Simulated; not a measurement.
`F[C](F)(F)[Ge]([Cl])([Cl])[C](F)(F)F` → `[Cl][Ge][Cl]` + `FC(F)(F)C(F)(F)F`  (germylene formation by 1,1-elimination)

Isolated molecules relaxed with PBE0-D4/def2-TZVP; ΔE leaves out vibrations. CBS: MP2 limit from def2 TZ/QZ plus the TZ coupled-cluster correction, frozen cores. Functionals use def2-TZVPP. For Ge outer-core shells are correlated without core-valence functions, which leaves a few kJ/mol of doubt a bond. Scalar relativity is left out up to krypton.

| species | CAM-B3LYP-D4 energy (Eh) |
| --- | --- |
| `F[C](F)(F)[Ge]([Cl])([Cl])[C](F)(F)F` | -3673.09207 |
| `[Cl][Ge][Cl]` | -2997.67069 |
| `FC(F)(F)C(F)(F)F` | -675.42495 |

Problem. Work out ΔE.

Solution. ΔE = (-2997.67069) + (-675.42495) − (-3673.09207) = -0.00357 Eh = -2.2 kcal/mol. CCSD(T)/CBS gives -2.6 kcal/mol.

Largest T1 diagnostic among the species: 0.013.

Leaving LDA and LC-ωPBE aside and taking each functional with its dispersion term where it has one, the values, not all of them listed here, spread over 6.3 kcal/mol, from BLYP-D4 to ωB97X-V. LDA lies +6.4 kcal/mol from PBE without D4. In def2-TZVPP, CCSD(T) changes the Hartree–Fock value by +12.4 kcal/mol (the triples alone add +1.5 kcal/mol) and MP2 changes it by +14.8 kcal/mol. From r2SCAN to r2SCAN0 (25 % exact exchange), in def2-TZVPP and without D4, ΔE moves by −0.7 kcal/mol.

Wall times of runs on species here (3 to 11 atoms): BLYP-D4/def2-TZVPP single point (3 runs), 0.7 to 3.8 s each on 2 to 4 threads, plus one NVIDIA H100 GPU for one of the runs; PBE0-D4/def2-TZVP vibrational analysis (3 runs), 6.5 to 80 s each on 2 to 4 threads, plus one NVIDIA H100 GPU for 2 of the runs. They ran on AMD EPYC 7R13 or Arm Neoverse V1. The hosts and some GPUs were shared with other jobs. The program was a development build.
